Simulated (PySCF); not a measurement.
Method: B3LYP-D3(BJ)/def2-TZVP // BP86-D3(BJ)/def2-SVP run with PySCF. All species are isolated molecules in the gas phase. One relaxed conformer stands for a flexible species; it need not be the lowest. B3LYP has the VWN-RPA correlation part, as in Gaussian. 

Reference species: [Zn(CH3)2] (neutral, multiplicity 1).

| Property | Result |
|---|---|
| charge on the central atom (meta-Löwdin) | 1.04 e |
| coordination number | 2 |
| HOMO–LUMO gap | 6.84 eV |

Changed species: [Zn(CH3)(N(CH3)2)] (1 of 2 CH3 replaced by N(CH3)2; the reference has 0 of 2 CH3 replaced by N(CH3)2).

What does the change do to the charge on the central atom (meta-Löwdin), coordination number and HOMO–LUMO gap?

the charge on the central atom (meta-Löwdin) increases by 0.03 e, to 1.07 e; the coordination number hardly moves; the HOMO–LUMO gap decreases by 1.76 eV, to 5.08 eV.
